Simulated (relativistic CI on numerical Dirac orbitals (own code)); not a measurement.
## Slater and spin-orbit integrals, Lr XLVIII

Method of calculation: Dirac-Coulomb-Breit CI, separate exchange-only KLI orbitals for each configuration, model QED, unscaled Slater integrals (own radial code, finite nucleus).

Slater integrals F^k, G^k are unscaled and averaged over j, outside the closed core [Ar] 3d10; ζ comes from projecting the Hamiltonian with its Breit term on Σ l·s of the shell.

- 4s²4p⁶4d¹⁰4f¹⁰: F^2(4f,4f) = 395140, F^4(4f,4f) = 258490, F^6(4f,4f) = 189340, ζ(4f) = 56793 cm⁻¹; <r>(4f) = 0.2676, <r^2>(4f) = 0.08165 (bohr units).
- 4s²4p⁶4d⁹4f¹¹: ζ(4d) = 276320, F^2(4f,4f) = 394620, F^4(4f,4f) = 258130, F^6(4f,4f) = 189060, F^2(4d,4f) = 351120, F^4(4d,4f) = 227840, G^1(4d,4f) = 358770, G^3(4d,4f) = 247310, G^5(4d,4f) = 181640, ζ(4f) = 56457 cm⁻¹; <r>(4d) = 0.286, <r^2>(4d) = 0.09377, <r>(4f) = 0.2679, <r^2>(4f) = 0.08184 (bohr units).
- 4s²4p⁶4d¹⁰4f⁹5s: F^2(4f,4f) = 397540, F^4(4f,4f) = 260160, F^6(4f,4f) = 190590, ζ(4f) = 57577, G^3(4f,5s) = 55041 cm⁻¹; <r>(4f) = 0.2663, <r^2>(4f) = 0.08079, <r>(5s) = 0.4708, <r^2>(5s) = 0.2477 (bohr units).

Averages of the first 10 configurations, taken without configuration mixing, which lowers the lowest level and can move excited configurations by several eV; other configurations of the list can lie among them:

```csv
Configuration,Parity,States,Average energy above the lowest level (eV)
4s²4p⁶4d¹⁰4f¹⁰,even,1001,57.7
4s²4p⁶4d⁹4f¹¹,odd,3640,516.5
4s²4p⁶4d¹⁰4f⁹5s,odd,4004,460.7
4s²4p⁶4d⁸4f¹²,even,4095,979.1
4s²4p⁵4d¹⁰4f¹¹,even,2184,1051.9
4s²4p⁶4d¹⁰4f⁸5s²,even,3003,880.3
4s²4p⁴4d¹⁰4f¹²,even,1365,2047.3
4s4p⁶4d¹⁰4f¹¹,odd,728,1579.9
4s²4p⁵4d⁹4f¹²,odd,5460,1510.8
4p⁶4d¹⁰4f¹²,even,91,3106.5
```

The run behind this took 3 s on one thread (processor not recorded).
